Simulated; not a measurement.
System: HBO, charge 0, singlet. HBO (SMILES B=O).
wB97X-D3(BJ)/def2-SVP geometry:
```
B
O 1 1.2010
H 1 1.1851 2 180.00
```

Hartree-Fock and CCSD correlation energies in hartree. Radicals and triplets start from unrestricted determinants; spin-orbit coupling is neglected. Cores are frozen in correlated methods. No relativity.

| basis | X | E(HF) | E(corr, CCSD) |
|---|---|---|---|
| cc-pVTZ | 3 | -100.20402 | -0.33420 |
| cc-pVQZ | 4 | -100.21174 | -0.35548 |
| cc-pV5Z | 5 | -100.21344 | withheld |

Q: Fit E(corr) = E∞ + A/X³ to X = 3 and 4, predict X = 5, and compare with the run.

A: A = (-0.33420 - (-0.35548))/(1/27 - 1/64) = 0.9938; E∞ = -0.35548 - A/64 = -0.37101; at X = 5, E∞ + A/125 = -0.36306. The run gave -0.36280, 0.26 mEh above the prediction. The same form on X = 4 and 5 gives E∞ = -0.37048, 0.53 mEh above the first estimate.
